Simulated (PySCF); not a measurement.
Bonds: Ta1-N2, Ta1-O4, Ta1-O9, Ta1-O14, O4-Si5, O9-Si10, O14-Si15. N2 carries H3; Si5 carries H6, H7, H8; Si10 carries H11, H12, H13; Si15 carries H16, H17, H18.

- shieldings: GIAO B3LYP/pcSseg-1 (def2-TZVP on Ta)
- geometry: PBE0-D3(BJ)/def2-SVP
- run in PySCF 2.14
- gas phase, scalar relativity only through the core potential, one computed conformer, fast rotation and ring inversion assumed for equivalent nuclei

δ = σ(ref) − σ, references computed at the same level: ¹H (σref 31.38), ²⁹Si (σref 337.86) vs TMS; NH3 for ¹⁵N (σref 263.54); ¹⁷O (σref 334.04) vs H2O.

| atoms | nucleus | count | δ (ppm) |
| --- | --- | --- | --- |
| H3 | ¹H | 1 | 3.74 |
| H6/H7/H8/H11/H12/H13/H16/H17/H18 | ¹H | 9 | 5.06 |
| N2 | ¹⁵N | 1 | ? |
| Si5/Si10/Si15 | ²⁹Si | 3 | -32.4 |
| O4/O9/O14 | ¹⁷O | 3 | ? |

Task: Estimate the values marked ?.

Result: 
- N2: 298.8 ppm, nitrogen bonded to Ta, H
- O4/O9/O14: 194.7 ppm, oxygen bonded to Si, Ta

Ta is described by an effective core potential, so it has no shielding of its own here; spin–orbit effects on the atoms bonded to it, which can be large, are absent, and the values of these neighbours are rough. Exchangeable OH/NH protons stand at their gas-phase positions; hydrogen bonding in a real sample shifts them, mostly to higher δ. Experimental scales use liquid or dissolved standards, which lie at an offset from isolated NH3 (liquid NH3: subtract about 20 ppm) and H2O (liquid H2O: subtract about 36 ppm). Unscaled 15N shifts of sp2 nitrogen come out 20 to 40 ppm too high even then.

The B3LYP/pcSseg-1 Ta:def2-TZVP NMR shielding run behind this (18 atoms in its input) took 2.1 min of wall time on one thread of AMD EPYC, with a peak memory of 1.3 GiB. The host was shared with other jobs.
